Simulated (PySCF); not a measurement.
## Correlation energy of Rn (radon, neutral)

Starting occupation: [Rn]. All numbers are calculated (PySCF 2.14, X2C-1e with screened-nucleus spin-orbit coupling, Gaussian nucleus, in x2c-TZVPPall-2c). Frozen: [Kr] 4d10 4f14; 26 electrons correlated; the 24 highest virtual spinors left out.

MP2 pair energies summed by pair of shells (mhartree):

| pair | energy | share (%) |
| --- | --- | --- |
| 5d3/2-5d5/2 | -120.71 | 17.9 |
| 5d5/2-5d5/2 | -88.35 | 13.1 |
| 5d5/2-6p3/2 | -45.78 | 6.8 |
| 6p3/2-6p3/2 | -42.91 | 6.4 |
| 5d3/2-5d3/2 | -38.65 | 5.7 |
| 6p1/2-6p3/2 | -38.47 | 5.7 |
| 5d3/2-6p3/2 | -27.65 | 4.1 |
| 5d5/2-5p3/2 | -26.75 | 4.0 |
| 5d5/2-6p1/2 | -26.19 | 3.9 |
| 5d5/2-6s1/2 | -24.71 | 3.7 |
| 6p3/2-6s1/2 | -19.64 | 2.9 |
| 5d3/2-5p3/2 | -19.03 | 2.8 |
| 5d3/2-6p1/2 | -17.68 | 2.6 |
| 5d3/2-6s1/2 | -15.91 | 2.4 |
| 5d5/2-5p1/2 | -13.50 | 2.0 |
| 5p3/2-5p3/2 | -11.87 | 1.8 |
| 5p1/2-5p3/2 | -10.20 | 1.5 |
| 6p1/2-6p1/2 | -9.99 | 1.5 |
| 6p1/2-6s1/2 | -9.90 | 1.5 |
| 5d5/2-5s1/2 | -9.61 | 1.4 |
| 5d3/2-5p1/2 | -8.88 | 1.3 |
| 5p3/2-5s1/2 | -6.57 | 1.0 |
| 5d3/2-5s1/2 | -6.50 | 1.0 |
| 5p3/2-6s1/2 | -6.07 | 0.9 |
| 6s1/2-6s1/2 | -5.04 | 0.7 |
| 5p3/2-6p3/2 | -4.58 | 0.7 |
| 5p3/2-6p1/2 | -3.57 | 0.5 |
| 5p1/2-5s1/2 | -3.27 | 0.5 |
| 5p1/2-5p1/2 | -3.01 | 0.4 |
| 5p1/2-6s1/2 | -2.28 | 0.3 |

Total MP2 correlation energy: -674.62 mhartree.

This basis was not built for core-valence correlation, so the inner-shell part is incomplete.
